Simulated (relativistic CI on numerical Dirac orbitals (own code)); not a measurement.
# Level scheme of U LXXXIX

Calculated at this level of theory: Dirac-Coulomb-Breit CI, orbitals from a KLI potential per configuration, QED by a radiative potential, unscaled Slater integrals (own radial code, finite nucleus).

Configuration list (outside the closed core 1s2): 2s², 2s2p, 2p², 2p3s, 2p3p, 2s3s, 2s3p, 2s3d, 2s4s, 2s4p, 2s4d, 2s4f, 3s², 3s3p, 3p². Levels of other configurations are missing.

```tsv
No.	Configuration	Term	J	E (Ry)	%	Landé g
1	2s²	¹S	0	0.00	99	
2	2s2p	³P°	0	19.22	100	
3	2s2p	³P°	1	22.18	68	1.257
4	2p²	³P	0	52.57	67	
5	2s2p	³P°	2	322.44	100	1.436
6	2s2p	¹P°	1	331.46	68	1.106
7	2p²	³P	1	351.24	100	1.449
8	2p²	¹D	2	352.44	66	1.105
9	2p²	³P	2	656.09	66	1.272
10	2p²	¹S	0	662.88	67	
11	2s3s	³S	1	1363.79	100	1.941
12	2s3s	¹S	0	1367.58	99	
13	2s3p	³P°	1	1372.25	66	1.273
14	2s3p	³P°	0	1372.44	100	
15	2p3s	³P°	0	1386.92	100	
16	2p3s	³P°	1	1387.16	66	1.275
17	2p3p	³D	1	1391.85	74	0.605
18	2p3p	³P	0	1397.94	67	
19	2s3p	³P°	2	1462.34	100	1.460
20	2s3p	¹P°	1	1463.05	67	1.154
21	2s3d	³D	1	1465.38	100	0.489
22	2s3d	³D	2	1465.75	64	1.067
23	2p3p	³D	2	1484.12	48	1.121
24	2p3p	³P	1	1484.41	49	1.487
25	2s3d	³D	3	1487.57	100	1.299
26	2s3d	¹D	2	1489.41	61	1.051
27	2p3s	³P°	2	1693.39	100	1.448
28	2p3s	¹P°	1	1694.36	67	1.101
29	2p3p	³P	1	1700.76	51	1.432
30	2p3p	³D	2	1700.76	49	1.116
```

Energies count from the lowest computed level; ° marks odd parity.

The mean weight of the leading LS term, summed over parents, in these 30 levels is 78 %, and that of the leading jj configuration (from the same eigenvectors) 99 %, so the LS labels are nominal.

At this charge energies of transitions that change n are usually good to better than 1 %, and those within a shell (Δn = 0) to a few per cent.

LS names give the leading component of a level, which can be under half, so a name can repeat, a term be missing and a line seem to break the LS rules.

Time and hardware: the run behind this took 0.69 s (wall time) on one thread (processor not recorded).
